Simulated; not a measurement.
Nudged elastic band run: B9H2N9

Input:

```yaml
crystal:
  lattice:
    - [7.53, 0.0, 0.0]
    - [-3.765, 6.521171, 0.0]
    - [0.0, 0.0, 12.0]
  atoms:
    - { symbol: B, position: [0.00585016, 0.01281425, 0.0726822] }
    - { symbol: "N", position: [0.22805535, 0.12391412, 0.07271509] }
    - { symbol: B, position: [0.00582343, 0.34611558, 0.07284602] }
    - { symbol: "N", position: [0.22806602, 0.45720953, 0.07293518] }
    - { symbol: B, position: [0.0058538, 0.67945069, 0.07283086] }
    - { symbol: "N", position: [0.22806011, 0.79058036, 0.07286018] }
    - { symbol: B, position: [0.33919596, 0.01287248, 0.07286896] }
    - { symbol: "N", position: [0.5613872, 0.12392489, 0.07272497] }
    - { symbol: B, position: [0.33907778, 0.34601775, 0.0730639] }
    - { symbol: "N", position: [0.56138334, 0.45725346, 0.07322569] }
    - { symbol: B, position: [0.33913895, 0.67944286, 0.07284481] }
    - { symbol: "N", position: [0.56138367, 0.79056875, 0.07273133] }
    - { symbol: B, position: [0.67249382, 0.01281941, 0.07268919] }
    - { symbol: "N", position: [0.89471164, 0.12389674, 0.07270414] }
    - { symbol: B, position: [0.67247393, 0.34604419, 0.07303618] }
    - { symbol: "N", position: [0.89468071, 0.45721406, 0.07291401] }
    - { symbol: B, position: [0.67254578, 0.67955895, 0.07287696] }
    - { symbol: "N", position: [0.89471331, 0.79056275, 0.07272917] }
    - { symbol: H, position: [0.49059655, 0.31684438, 0.28560379] }
    - { symbol: H, position: [0.43281849, 0.21060519, 0.31311678] }
basis:
  ecutwfc: 420.0
kpoints:
  mp_grid: { grid: [2, 2, 1] }
hamiltonian:
  xc: lda
scf:
  occupations: { method: gaussian, width: 0.02 }
  lower_state_search: "off"
neb:
  images: 5
  f_tol: 0.05
  initial_path: idpp
  max_iterations: 45
  spring: 1.0
  final_atoms:
    - { symbol: B, position: [0.00373161, 0.00871988, 0.08474054] }
    - { symbol: "N", position: [0.22763624, 0.12317881, 0.09264821] }
    - { symbol: B, position: [0.00518843, 0.34371018, 0.08615908] }
    - { symbol: "N", position: [0.22820146, 0.45624441, 0.08899943] }
    - { symbol: B, position: [0.00623264, 0.6814908, 0.08768221] }
    - { symbol: "N", position: [0.22880341, 0.79094015, 0.09219964] }
    - { symbol: B, position: [0.33921471, 0.01176276, 0.09297518] }
    - { symbol: "N", position: [0.56220924, 0.12317881, 0.09264821] }
    - { symbol: B, position: [0.33206528, 0.34160159, 0.09661249] }
    - { symbol: "N", position: [0.56235454, 0.45804242, 0.11496532] }
    - { symbol: B, position: [0.34192483, 0.6814908, 0.08768221] }
    - { symbol: "N", position: [0.560103, 0.7902357, 0.0800904] }
    - { symbol: B, position: [0.67165494, 0.00871988, 0.08474054] }
    - { symbol: "N", position: [0.89481309, 0.12295951, 0.08316861] }
    - { symbol: B, position: [0.67620298, 0.34160159, 0.09661249] }
    - { symbol: "N", position: [0.89470961, 0.45624441, 0.08899943] }
    - { symbol: B, position: [0.67030675, 0.67394683, 0.04906723] }
    - { symbol: "N", position: [0.89679937, 0.7902357, 0.0800904] }
    - { symbol: H, position: [0.58661416, 0.50656166, 0.19734535] }
    - { symbol: H, position: [0.64456724, 0.62246782, -0.04992703] }
  order_check: true
```

Run as:

```bash
$ dft run input.yaml --threads 1 --pin off --max-ram 3072MiB --backend cpu --events-out ev --progress --plain --runs-dir out
```

Output, in part (warnings, iteration lines):

```
NEB end point (image 0): max|allowed force component| = 1.647e-2 eV/Å (the criterion of neb.relax_end_points is 1.000e-2)
NEB end point (image 6): max|allowed force component| = 8.626e-3 eV/Å (the criterion of neb.relax_end_points is 1.000e-2)
NEB iter   1: max|band force component| = 8.094e0 eV/Å  barrier→ = 20.8979 eV  barrier← = 19.6914 eV  Δτ_max = 0.2000 Å  (64 SCF iters)
NEB iter   2: max|band force component| = 7.455e0 eV/Å  barrier→ = 15.3496 eV  barrier← = 14.1431 eV  Δτ_max = 0.2000 Å  (47 SCF iters)
NEB iter   3: max|band force component| = 4.939e0 eV/Å  barrier→ = 11.5173 eV  barrier← = 10.3108 eV  Δτ_max = 0.2000 Å  (45 SCF iters)
NEB iter   4: max|band force component| = 3.419e0 eV/Å  barrier→ = 8.8440 eV  barrier← = 7.6375 eV  Δτ_max = 0.2000 Å  (43 SCF iters)
NEB iter   5: max|band force component| = 5.423e0 eV/Å  barrier→ = 7.6460 eV  barrier← = 6.4395 eV  Δτ_max = 0.1102 Å  (39 SCF iters)
NEB iter   6: max|band force component| = 2.230e0 eV/Å  barrier→ = 6.3982 eV  barrier← = 5.1917 eV  Δτ_max = 0.2000 Å  (38 SCF iters)
NEB iter   7: max|band force component| = 1.893e0 eV/Å  barrier→ = 5.3249 eV  barrier← = 4.1185 eV  Δτ_max = 0.2000 Å  (37 SCF iters)
NEB iter   8: max|band force component| = 2.479e0 eV/Å  barrier→ = 4.7333 eV  barrier← = 3.5269 eV  Δτ_max = 0.1026 Å  (39 SCF iters)
[... lines left out ...]
NEB iter  45: max|band force component| = 2.714e0 eV/Å  barrier→ = 4.9088 eV  barrier← = 3.7023 eV  CI = image 4  Δτ_max = 0.2000 Å  (37 SCF iters)
Error: NEB band did not converge after 45 iterations: max|band force component| = 2.71e0 eV/Å (threshold 5.0e-2); raise `neb.max_iterations` in a new run, which can start from the last band evaluated (`neb.initial_path`, with `crystal.atoms` and `neb.final_atoms` set to its first and last images), …
```

The run ended unconverged. The band didn't meet its force threshold, so its energies are provisional: the largest band force was still 2.71 eV/Å, and over the last iterations the top moved between 4.53 and 4.91 eV. Limits of this set-up: slab without dipole correction, no dispersion correction for a molecule that may bind weakly.

Final band (atoms are numbered from 1 in the order of the input):

| image | path coordinate (Å) | energy (eV) | H19–H20 (Å) | N10–H19 (Å) | B17–H20 (Å) |
| --- | --- | --- | --- | --- | --- |
| 0 | 0.00 | 0.00 | 0.77 | 2.71 | 4.20 |
| 1 | 1.51 | 0.01 | 0.77 | 2.44 | 3.65 |
| 2 | 3.03 | 0.45 | 0.79 | 2.50 | 2.38 |
| 3 | 4.54 | 2.63 | 2.05 | 2.23 | 1.61 |
| 4 | 6.06 | 4.91 | 2.95 | 2.53 | 1.48 |
| 5 | 7.27 | 3.86 | 2.97 | 1.38 | 1.32 |
| 6 | 8.48 | 1.21 | 3.06 | 1.04 | 1.23 |

Run time: 25 min on 1 thread of Arm Neoverse V1, with other jobs on the host, peak memory 0.89 GiB.
